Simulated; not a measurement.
Someone proposes this structure and relaxes it. C3H9Si (intended: SMILES [CH2][SiH](C)C), flat 2D drawing taken as the geometry.

```xyz
13

C     -1.8625     1.0014     0.0000
Si    -0.0194     0.5848     0.0000
C      1.8237     0.1682     0.0000
C     -0.4360    -1.2583     0.0000
H     -2.1817     2.0285     0.0000
H     -2.6839     0.3057     0.0000
H      0.3052     2.0206     0.0000
H      2.8828    -0.0712     0.0000
H      2.0630     1.2266     0.0000
H      1.7151    -0.9128     0.0000
H     -0.6757    -2.3187     0.0000
H      0.5858    -1.6249     0.0000
H     -1.5164    -1.1498     0.0000
```
Charge 0, spin multiplicity 2.

Level of theory: PBE0/def2-TZVP, unrestricted as run.

Convergence was not reached. Cause: geometry relaxation did not converge after 150 steps: max|allowed force component| = 2.21e-2 eV/Å (threshold 4.0e-3). The molecule came apart early in the relaxation: one methyl group left the silicon, and the remaining steps moved a loose pair of CH3 and CH2=SiH(CH3), not the intended radical. More steps or a looser threshold would not mend that; start from a three-dimensional geometry with tetrahedral silicon.

It made 150 energy evaluations.
